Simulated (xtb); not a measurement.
xtb input (GFN2-xTB):

```bash
xtb mol.xyz --gfn 2 --ohess tight --chrg -1 --uhf 0
```
mol.xyz:
```
11

Si     2.12485021    -0.58484359    -0.38401937
C      0.29305882    -0.03854900    -0.02299951
C     -0.87386596    -0.91935947     0.04763431
C     -1.95379362    -0.20401790     0.20060693
O     -1.65980367     1.14421441     0.23087316
C     -0.27536214     1.16845528     0.08008616
H      2.69215990     0.76757492    -0.19303244
H      2.43940353    -1.18372161     0.98100705
H     -0.84784574    -2.04808595     0.05399965
H     -3.04514307    -0.40031505     0.32614774
H      0.13871188     2.16872345     0.08667003
```

Output:

```
           -------------------------------------------------
          |                Calculation Setup                |
           -------------------------------------------------

           -------------------------------------------------
          |                 G F N 2 - x T B                 |
           -------------------------------------------------

        Reference                      10.1021/acs.jctc.8b01176
      * Hamiltonian:
        H0-scaling (s, p, d)           1.850000    2.230000    2.230000
        zeta-weighting                 0.500000
      * Dispersion:
        s8                             2.700000
        a1                             0.520000
        a2                             5.000000
        s9                             5.000000
      * Repulsion:
        kExp                           1.500000    1.000000
        rExp                           1.000000
      * Coulomb:
        alpha                          2.000000
        third order                    shell-resolved
        anisotropic                    true
        a3                             3.000000
        a5                             4.000000
        cn-shift                       1.200000
        cn-exp                         4.000000
        max-rad                        5.000000

          ...................................................
          :                      SETUP                      :
          :.................................................:
          :  # basis functions                  35          :
          :  # atomic orbitals                  34          :
          :  # shells                           18          :
          :  # electrons                        32          :
          :  max. iterations                   250          :
          :  Hamiltonian                  GFN2-xTB          :
          :  restarted?                      false          :
          :  GBSA solvation                  false          :
          :  PC potential                    false          :
          :  electronic temp.          300.0000000     K    :
          :  accuracy                    1.0000000          :
          :  -> integral cutoff          0.2500000E+02      :
          :  -> integral neglect         0.1000000E-07      :
          :  -> SCF convergence          0.1000000E-05 Eh   :
          :  -> wf. convergence          0.1000000E-03 e    :
          :  Broyden damping             0.4000000          :
          :  net charge                         -1          :
          :  unpaired electrons                  0          :
          ...................................................

 iter      E             dE          RMSdq      gap      omega  full diag
   1    -17.1187117 -0.171187E+02  0.765E+00    3.30       0.0  T
   2    -17.1910608 -0.723491E-01  0.596E+00    1.42       1.0  T
   3    -17.1951273 -0.406659E-02  0.405E+00    1.74       1.0  T
   4    -17.1853236  0.980374E-02  0.188E+00    1.19       1.0  T
   5    -17.2054291 -0.201055E-01  0.856E-01    1.44       1.0  T
   6    -17.2060351 -0.606049E-03  0.390E-01    1.48       1.0  T
[...]
     6   6 C       11   1 H                                       1.0743899 (min)

 * 5 distinct bonds (by element types)

   Z      Z             #   av. dist./Å        max./Å        min./Å
   1 H    6 C           3     1.0761192     1.0779622     1.0743899
   6 C    6 C           3     1.3815825     1.4269364     1.3538924
   6 C    8 O           2     1.3683195     1.3830785     1.3535605
   1 H   14 Si          2     1.4738961     1.4740717     1.4737206
   6 C   14 Si          1     1.8453657     1.8453657     1.8453657

           -------------------------------------------------
          |               Frequency Printout                |
           -------------------------------------------------
 projected vibrational frequencies (cm⁻¹)
eigval :       -0.00    -0.00     0.00     0.00     0.00     0.00
eigval :      170.73   193.93   204.98   455.33   545.45   560.14
eigval :      602.68   638.76   651.28   729.99   833.68   835.54
eigval :      885.62   931.93   999.64  1044.78  1152.06  1163.99
eigval :     1210.28  1337.78  1464.33  1561.30  1943.03  2038.40
eigval :     3074.56  3112.27  3122.24
 reduced masses (amu)
   1: 10.71   2: 13.47   3: 17.94   4: 22.61   5: 20.69   6: 12.78   7:  3.38   8: 12.71
   9: 11.91  10: 21.57  11: 10.53  12:  8.95  13:  8.05  14:  3.05  15:  2.37  16:  2.74
  17:  5.02  18: 10.63  19:  2.82  20: 11.04  21:  9.61  22:  5.14  23:  7.41  24:  3.83
  25: 10.11  26: 10.71  27: 11.10  28: 11.47  29:  1.51  30:  2.08  31:  1.80  32:  1.90
  33:  1.86
 IR intensities (km·mol⁻¹)
   1:  2.06   2:  3.17   3:  9.94   4: 11.98   5: 10.90   6:  2.54   7:  0.19   8:  8.41
   9:  0.70  10:  4.89  11:  7.44  12: 33.94  13: 58.44  14: 49.50  15: 17.83  16:  1.19
  17:  5.81  18: 28.25  19:228.79  20: 21.54  21:143.11  22:  7.41  23: 30.26  24: 46.96
  25:128.90  26: 25.39  27: 44.96  28: 88.82  29:371.80  30:921.39  31:134.24  32:144.73
  33: 33.93
 Raman intensities (Ä⁴*amu⁻¹)
   1:  0.00   2:  0.00   3:  0.00   4:  0.00   5:  0.00   6:  0.00   7:  0.00   8:  0.00
   9:  0.00  10:  0.00  11:  0.00  12:  0.00  13:  0.00  14:  0.00  15:  0.00  16:  0.00
  17:  0.00  18:  0.00  19:  0.00  20:  0.00  21:  0.00  22:  0.00  23:  0.00  24:  0.00
  25:  0.00  26:  0.00  27:  0.00  28:  0.00  29:  0.00  30:  0.00  31:  0.00  32:  0.00
Molecule has no symmetry elements
It seems to be the C1 point group
  33:  0.00
 output can be read by thermo (or use thermo option).
 writing <g98.out> molden fake output.
 recommended (thermochemical) frequency scaling factor: 1.0
           -------------------------------------------------
          |             Thermodynamic Functions             |
           -------------------------------------------------

c1  symmetry found (for desy threshold:  0.10E+00) used in thermo

          ...................................................
          :                      SETUP                      :
          :.................................................:
          :  # frequencies                          27      :
          :  # imaginary freq.                       0      :
          :  linear?                             false      :
          :  only rotor calc.                    false      :
          :  symmetry                               c1      :
          :  rotational number                       1      :
          :  scaling factor                  1.0000000      :
          :  rotor cutoff                   50.0000000 cm⁻¹ :
          :  imag. cutoff                  -20.0000000 cm⁻¹ :
          :.................................................:

    mode    ω/cm⁻¹     T·S(HO)/kcal·mol⁻¹    T·S(FR)/kcal·mol⁻¹   T·S(vib)
   ------------------------------------------------------------------------
       1    170.73    -0.72373 ( 99.27%)    -0.69260 (  0.73%)    -0.72350
       2    193.93    -0.65292 ( 99.56%)    -0.65487 (  0.44%)    -0.65293
       3    204.98    -0.62250 ( 99.65%)    -0.63846 (  0.35%)    -0.62256
   ------------------------------------------------------------------------

   temp. (K)  partition function   enthalpy   heat capacity  entropy
                                   cal/mol     cal/K/mol   cal/K/mol   J/K/mol
 298.15  VIB   7.91                 2062.421     16.683     11.028
         ROT  0.162E+06              888.752      2.981     26.822
         INT  0.128E+07             2951.174     19.664     37.851
         TR   0.927E+27             1481.254      4.968     39.614
         TOT                        4432.4276    24.6317    77.4649   324.1133

       T/K    H(0)-H(T)+PV         H(T)/Eh          T*S/Eh         G(T)/Eh
   ------------------------------------------------------------------------
    298.15    0.706352E-02    0.787454E-01    0.368061E-01    0.419393E-01
   ------------------------------------------------------------------------

         :::::::::::::::::::::::::::::::::::::::::::::::::::::
         ::                  THERMODYNAMIC                  ::
         :::::::::::::::::::::::::::::::::::::::::::::::::::::
         :: total free energy         -16.966830785113 Eh   ::
         ::.................................................::
         :: total energy              -17.008770130006 Eh   ::
         :: zero point energy           0.071681914319 Eh   ::
         :: G(RRHO) w/o ZPVE           -0.029742569426 Eh   ::
         :: G(RRHO) contrib.            0.041939344893 Eh   ::
         :::::::::::::::::::::::::::::::::::::::::::::::::::::

optimized geometry written to: xtbopt.xyz

           -------------------------------------------------
          | TOTAL ENERGY              -17.008770130006 Eh   |
          | TOTAL ENTHALPY            -16.930024692670 Eh   |
          | TOTAL FREE ENERGY         -16.966830785113 Eh   |
          | GRADIENT NORM               0.000323082445 Eh/α |
          | HOMO-LUMO GAP               1.396502923402 eV   |
           -------------------------------------------------

------------------------------------------------------------------------
------------------------------------------------------------------------
 total:
 SCF:
 ANC optimizer:
Note: The following floating-point exceptions are signalling: IEEE_UNDERFLOW_FLAG IEEE_DENORMAL
normal termination of xtb
 analytical hessian:
```

It need not be the lowest isomer of its formula. Whether it binds its extra electron was not tested at this geometry.
